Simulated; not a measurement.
Calculated with an electronic-structure code (gas phase, PBE0-D4/def2-TZVP geometries, no zero-point term in ΔE). CCSD(T)/CBS adds triple-zeta CCSD(T) − MP2 to the extrapolated MP2 energy (def2 sets, frozen cores). DFT in def2-TZVPP. B3LYP here is the variant with VWN-RPA as its local correlation; programs differ in this. One conformer a species, not always the lowest.

Reaction (ligand exchange at the Si–S bond): `O[SiH2]S[SiH](Cl)Cl` + `OC(F)(F)F` → `FC(F)(F)O[SiH](Cl)Cl` + `O[SiH2]S`

```tsv
level	ΔE (kJ/mol)	difference from CCSD(T)/CBS
PBE-D4	-5.9	14.1
r2SCAN-D4	-18.8	1.2
PBE0-D4	-9.1	10.9
ωB97X-V	-23.4	-3.4
ωB97M-V	-21.4	-1.4
PBE	-11.3	8.7
r2SCAN	-19.8	0.2
PBE0	-13.9	6.1
B3LYP	-31.1	-11.1
HF/def2-TZVPP	-44.9	-24.9
CCSD/def2-TZVPP	-29.1	-9.1
MP2/def2-QZVPP	-15.6	4.4
SCS-MP2/def2-QZVPP	-23.4	-3.4
HF/CBS(def2)	-47.1	-27.1
MP2/CBS(def2)	-13.0	7.0
CCSD/CBS(def2)	-24.6	-4.6
CCSD(T)/CBS	-20.0	0
```

Largest T1 diagnostic among the species: 0.011.

The D4 term adds +9.2 kJ/mol with B3LYP and +4.8 kJ/mol with PBE0; it sums over pairs of atoms, weighted by their polarisabilities, and B3LYP, whose exchange is more repulsive, gets the larger term. In def2-TZVPP, CCSD(T) changes the Hartree–Fock value by +20.4 kJ/mol (the triples alone add +4.6 kJ/mol) and MP2 changes it by +27.3 kJ/mol.

CCSD(T)/CBS has its own doubt, a few kJ/mol and more with outer-core shells, so smaller differences from it don't rank the levels.

Wall times of runs on species here (6 to 10 atoms): PBE-D4/def2-TZVPP single point (4 runs), 1.4 to 3.9 s each on 2 threads, plus one NVIDIA H100 GPU for 2 of the runs; PBE0-D4/def2-TZVP vibrational analysis (2 runs), 60 s to 1.9 min each on 2 threads. They ran on AMD EPYC 7571 or AMD EPYC 7R13 (where recorded). Some hosts and some GPUs were shared, and the program was a development build.
